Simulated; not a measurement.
Values are calculated unless marked as measured or tabulated.
Exchange energies: the exact (Fock) value of the Kohn-Sham orbitals and density-functional approximations, as 100 (|E| - |E exact|)/|E exact|, negative where the magnitude is too small. Species: Rh4+ [Kr] 4d5; As [Ar] 3d10 4s2 4p3; Sc3+ [Ar]. Code: a radial shooting solver on a logarithmic mesh with Libxc functionals. Model: non-relativistic Kohn-Sham, LDA (Slater exchange, Perdew-Wang correlation), spin-polarised, spherical densities, point nucleus. Every spin shell is full or empty, so the densities are truly spherical. Functionals are evaluated on that one density, not self-consistently.

[
 {"functional": "exact (hartree)", "Rh4+": "-132.536", "As": "-81.3170", "Sc3+": "-37.2539"},
 {"functional": "LDA", "Rh4+": "-5.14", "As": "-5.59", "Sc3+": "-7.33"},
 {"functional": "B88", "Rh4+": "-0.01", "As": "+0.21", "Sc3+": "-0.01"},
 {"functional": "PBE", "Rh4+": "-0.47", "As": "-0.28", "Sc3+": "-0.55"},
 {"functional": "revPBE", "Rh4+": "-0.31", "As": "-0.08", "Sc3+": "-0.20"},
 {"functional": "PW91", "Rh4+": "-0.05", "As": "+0.16", "Sc3+": "-0.12"},
 {"functional": "OPTX", "Rh4+": "+1.09", "As": "+0.93", "Sc3+": "+0.19"},
 {"functional": "SOGGA", "Rh4+": "-2.42", "As": "-2.48", "Sc3+": "-3.31"},
 {"functional": "B86b", "Rh4+": "-0.03", "As": "+0.22", "Sc3+": "+0.04"},
 {"functional": "APBE", "Rh4+": "+0.29", "As": "+0.59", "Sc3+": "+0.51"},
 {"functional": "r2SCAN", "Rh4+": "-0.10", "As": "+0.08", "Sc3+": "+0.01"},
 {"functional": "MS2", "Rh4+": "-0.57", "As": "-0.29", "Sc3+": "-0.03"}
]

Run times: 3 timed runs behind this took 0.11 to 0.18 s of wall time each, on one thread (processor not recorded).
